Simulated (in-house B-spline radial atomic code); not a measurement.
Whole-atom quantities along the 22-electron series, configuration [Ar] 3d4. Computed with an all-electron radial atomic-structure program (B-spline basis): non-relativistic Hartree-Fock, average of the configuration, point nuclei.

This level leaves out relativity, spin-orbit splitting included, which matters for heavy ions.

| ion | Z | E/Z² (Eh) | Σ<r²> (bohr²) | n(0)/Z³ (bohr⁻³) | Lamb diamagnetic shielding (ppm) | repulsion over attraction |
| --- | --- | --- | --- | --- | --- | --- |
| Er46+ | 68 | -2.3214 | 0.67958 | 0.71254 | 5993.82 | 0.065034 |
| Tm47+ | 69 | -2.3261 | 0.6565 | 0.7129 | 6088.5 | 0.064153 |
| Yb48+ | 70 | -2.3307 | 0.63458 | 0.71325 | 6183.19 | 0.063296 |
| Lu49+ | 71 | -2.3351 | 0.61375 | 0.7136 | 6277.87 | 0.06246 |
| Hf50+ | 72 | -2.3394 | 0.59393 | 0.71394 | 6372.55 | 0.061646 |
| Ta51+ | 73 | -2.3436 | 0.57505 | 0.71426 | 6467.23 | 0.060853 |
| W52+ | 74 | -2.3477 | 0.55707 | 0.71458 | 6561.91 | 0.06008 |
| Re53+ | 75 | -2.3517 | 0.53992 | 0.7149 | 6656.59 | 0.059325 |
| Os54+ | 76 | -2.3557 | 0.52356 | 0.7152 | 6751.26 | 0.05859 |
| Ir55+ | 77 | -2.3595 | 0.50792 | 0.7155 | 6845.94 | 0.057872 |
| Pt56+ | 78 | ? | ? | ? | ? | ? |
| Au57+ | 79 | ? | ? | ? | ? | ? |
| Hg58+ | 80 | -2.3704 | 0.46502 | 0.71635 | 7129.97 | 0.055819 |
| Tl59+ | 81 | -2.3738 | 0.45193 | 0.71662 | 7224.65 | 0.055167 |
| Pb60+ | 82 | ? | ? | ? | ? | ? |
| Bi61+ | 83 | -2.3805 | 0.42735 | 0.71714 | 7414 | 0.053906 |
| Po62+ | 84 | -2.3837 | 0.41581 | 0.71739 | 7508.68 | 0.053296 |
| At63+ | 85 | -2.3869 | 0.40473 | 0.71764 | 7603.36 | 0.052701 |
| Rn64+ | 86 | -2.39 | 0.39409 | 0.71788 | 7698.03 | 0.052118 |
| Fr65+ | 87 | -2.393 | 0.38387 | 0.71812 | 7792.71 | 0.051548 |

Problem. Fill in the row of Pt56+.

Solution. E/Z² (Eh): -2.3632; Σ<r²> (bohr²): 0.49299; n(0)/Z³ (bohr⁻³): 0.71579; Lamb diamagnetic shielding (ppm): 6940.62; repulsion over attraction: 0.057171.

Problem. Fill in the row of Au57+.

Solution. E/Z² (Eh): -2.3668; Σ<r²> (bohr²): 0.4787; n(0)/Z³ (bohr⁻³): 0.71607; Lamb diamagnetic shielding (ppm): 7035.3; repulsion over attraction: 0.056487.

Problem. Fill in the row of Pb60+.

Solution. E/Z² (Eh): -2.3772; Σ<r²> (bohr²): 0.43938; n(0)/Z³ (bohr⁻³): 0.71688; Lamb diamagnetic shielding (ppm): 7319.33; repulsion over attraction: 0.054529.

Problem. With what power of Z does the column «Σ<r²> (bohr²)» change over this range?

Solution. A fit of the logarithm of its size against log Z from Z = 68 to 87 has slope -2.32. Unscreened non-relativistic hydrogenic orbitals would give -2.

Time and hardware: 20 timed runs behind this took 0.03 to 0.11 s of wall time each (median 0.05 s), on one thread (processor not recorded).
